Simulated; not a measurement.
Reactions of CH5FO2Si, SMILES `C[Si](O)(O)F`.

Gas-phase electronic energies from the program, PBE0-D4/def2-TZVP geometries. CBS: MP2 limit from def2 TZ/QZ plus the TZ coupled-cluster correction, frozen cores. This one scheme is used for every species. DFT in def2-TZVPP. def2 core potentials past Kr. For As, Br, Se, Te, Ti outer-core shells are correlated without core-valence functions, which leaves a few kJ/mol of doubt a bond. Scalar relativity is left out up to krypton. Each species was taken in one conformer, which may not be the lowest.

| reaction | ωB97X-V (kJ/mol) | CCSD/CBS(def2) (kJ/mol) |
| --- | --- | --- |
| `C[Si](O)(O)F` + `CB(O)Br` → `COB(C)Br` + `O[SiH](O)F` | 104 | 107 |
| `C[Si](O)(O)F` + H₂O → `O[Si](O)(O)F` + CH₄ | -109 | -110 |
| `C[Si](O)(O)F` + `C=C[SiH3]` → `C=C[SiH2][Si](O)(O)F` + CH₄ | 15 | 21 |
| `C[Si](O)(O)F` + `NC(F)[SiH2]O` → `C[SiH](O)F` + `NC(O)(F)[SiH2]O` | 157 | 169 |
| `C[Si](O)(O)F` + `CNB[SiH3]` → `C[SiH](O)O` + `CNB(F)[SiH3]` | 42 | 49 |
| `C[Si](O)(O)F` + `COB(N)Br` → `C[Si](O)(O)Br` + `COB(N)F` | -4 | 0 |
| `C[Si](O)(O)F` + `N[AsH][TeH]` → `C[Si](O)(F)[TeH]` + `N[AsH]O` | 108 | 120 |
| `C[Si](O)(O)F` + `N#CC[SeH]` → `C[Se]CC#N` + `O[SiH](O)F` | 43 | 43 |
| `C[Si](O)(O)F` + `C[O][Ti]([Cl])([Cl])[Cl]` → `CO[Si](C)(O)F` + `[OH][Ti]([Cl])([Cl])[Cl]` | 24 | 26 |
| `C[Si](O)(O)F` + `BO[SiH2]C` → `C[Si](C)(O)O` + `BO[SiH2]F` | 23 | 22 |

Give the CCSD(T)/CBS values in the same order. (An estimate is asked.)

The program gave: 106, -108, 18, 166, 48, 1, 117, 41, 29, 21 kJ/mol.

Largest T1 diagnostic: 0.024, for `[OH][Ti]([Cl])([Cl])[Cl]`.

Wall-clock times of runs on species here (3 to 14 atoms): PBE0-D4/def2-TZVPP single point (29 runs), 0.2 to 8 s each on 2 to 8 threads, plus one NVIDIA H100 GPU for 2 of the runs; PBE0-D4/def2-TZVP vibrational analysis (20 runs), 0.8 s to 5.1 min each on 2 to 8 threads, plus one NVIDIA H100 GPU for 2 of the runs. They ran on various AMD EPYC, Arm Neoverse and Intel Xeon processors (where recorded). Some hosts and some GPUs were shared, and the program was a development build.
